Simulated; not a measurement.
`N[SiH2][SiH](O)F` + `C/C=C/S` → `N[SiH2][SiH](O)S` + `C/C=C\F`  (formal exchange of groups at the Si–F bond)

Gas-phase electronic energies from the program, PBE0-D4/def2-TZVP geometries. CCSD(T)/CBS is the MP2 limit (def2-TZVPP, def2-QZVPP) plus CCSD(T) − MP2 in def2-TZVPP, frozen cores. Double bonds are as drawn, so ΔE can hold a change between cis and trans. Functionals use def2-TZVPP. B3LYP here is the variant with VWN-RPA as its local correlation; programs differ in this. Each species was taken in one conformer, which may not be the lowest.

| level | ΔE (kJ/mol) |
| --- | --- |
| PBE-D4 | 95.4 |
| PBE0-D4 | 97.1 |
| ωB97X-V | 101.5 |
| B3LYP | 107.3 |
| CCSD/def2-TZVPP | 109.6 |
| SCS-MP2/def2-QZVPP | 117.5 |
| HF/CBS(def2) | 110.3 |
| MP2/CBS(def2) | 118.4 |

Q: What does CCSD(T)/CBS give? (Estimate.)

A: the program gave: +111.2 kJ/mol. The listed levels differ from it by -15.8, -14.1, -9.7, -3.9, -1.6, 6.3, -0.9, 7.2 kJ/mol.

Largest T1 diagnostic among the species: 0.012.

The D4 term adds −3.3 kJ/mol with B3LYP and −2.0 kJ/mol with PBE0; it sums over pairs of atoms, weighted by their polarisabilities, and B3LYP, whose exchange is more repulsive, gets the larger term.

CCSD(T)/CBS has its own doubt, a few kJ/mol and more with outer-core shells, so smaller differences from it don't rank the levels.

Wall-clock times of runs on species here (9 to 12 atoms): PBE-D4/def2-TZVPP single point (4 runs), 2.1 to 3 s each on 2 to 4 threads; PBE0-D4/def2-TZVP vibrational analysis, 2.4 min on 2 threads. The processor was Arm Neoverse V2 (where recorded). Some hosts were shared with other jobs. The program was a development build.
